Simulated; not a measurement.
Reactions of `[BH2][GeH]([CH3])[CH3]`.

Program: an electronic-structure code. Geometries: PBE0-D4/def2-TZVP. ΔE: electronic, gas phase. CCSD(T)/CBS adds triple-zeta CCSD(T) − MP2 to the extrapolated MP2 energy (def2 sets, frozen cores). This one scheme is used for every species, atoms too. Functionals use def2-TZVPP. B3LYP here is the variant with VWN-RPA as its local correlation; programs differ in this. No spin–orbit coupling; open shells (•) take unrestricted orbitals. Spin–orbit coupling would lower the free atoms: a little for B, C; clearly for Ge. Bonds to Br, Ge are less sure, by a few kJ/mol each and by 10 to 20 or more in all where they break to atoms, as the def2 sets lack core-valence functions. Scalar relativity is left out up to krypton. Each species was taken in one conformer, which may not be the lowest.

```
                                                                                       reaction  CCSD/CBS(def2) (eV)  B2PLYP (eV)  B3LYP-D4 (eV)  ωB97M-V (eV)
                                `[BH2][GeH]([CH3])[CH3]` + CH₄ → `[CH3][GeH]([CH3])[CH3]` + BH₃                 0.06         0.05           0.08          0.04
                                       `[BH2][GeH]([CH3])[CH3]` + H₂ → `[CH3][GeH2][CH3]` + BH₃                -0.35        -0.39          -0.34         -0.36
                                 `[BH2][GeH]([CH3])[CH3]` + HBr → `[CH3][GeH]([CH3])[Br]` + BH₃                -1.15        -1.19          -1.17         -1.18
                                `[BH2][GeH]([CH3])[CH3]` + NH₃ → `[BH2][GeH]([CH3])[NH2]` + CH₄                -0.19        -0.23          -0.23         -0.20
            `[BH2][GeH]([CH3])[CH3]` + `[CH3][AlH][OH]` → `B[O][AlH][CH3]` + `[CH3][GeH2][CH3]`                -1.64        -1.74          -1.74         -1.71
`[BH2][GeH]([CH3])[CH3]` + `[CH3][GeH]([NH2])[F]` → `B[NH][GeH]([CH3])[F]` + `[CH3][GeH2][CH3]`                -1.60        -1.69          -1.68         -1.68
                            `[BH2][GeH]([CH3])[CH3]` + `OCBF` → `[BH2][GeH]([CH3])[F]` + `CBCO`                 0.62         0.60           0.58          0.60
                                 `[BH2][GeH]([CH3])[CH3]` + H₂O → `[BH2][GeH]([CH3])[OH]` + CH₄                -0.47        -0.57          -0.55         -0.51
               `[BH2][GeH]([CH3])[CH3]` + `C#C[SiH](O)F` → `C#C[SiH](F)OC` + `[BH2][GeH2][CH3]`                 0.86         0.82           0.76          0.82
                                              `[BH2][GeH]([CH3])[CH3]` → B• + 2 C• + Ge• + 9 H•                45.79        45.77          46.22         46.20
```

Give the CCSD(T)/CBS values in the same order. (An estimate is asked.)

The program gave: 0.06, -0.30, -1.13, -0.19, -1.63, -1.62, 0.64, -0.46, 0.87, 46.23 eV.

Largest T1 diagnostic: 0.014, for B•.

Wall times of runs on species here (2 to 14 atoms): PBE0-D4/def2-TZVPP single point (22 runs), 0.05 to 7 s each on 2 to 4 threads; B3LYP-D4/def2-TZVPP single point (22 runs), 0.1 to 11 s each on 2 to 4 threads; B97M-V/def2-TZVPP single point (17 runs), 0.15 to 12 s each on 2 to 4 threads; PBE0-D4/def2-TZVP relaxation (22 runs), 0.15 s to 1.7 min each on 2 to 4 threads, plus one NVIDIA H100 GPU for one of the runs; CCSD(T)/def2-TZVPP single point (22 runs), 0.1 s to 5.2 min each on 2 to 4 threads, plus one NVIDIA H100 GPU for 3 of the runs; PBE0-D4/def2-TZVP vibrational analysis (17 runs), 0.15 s to 4.8 min each on 2 to 4 threads. They ran on various AMD EPYC, Arm Neoverse and Intel Xeon processors (where recorded). Some hosts and some GPUs were shared, so the times are rough. The program was a development build.
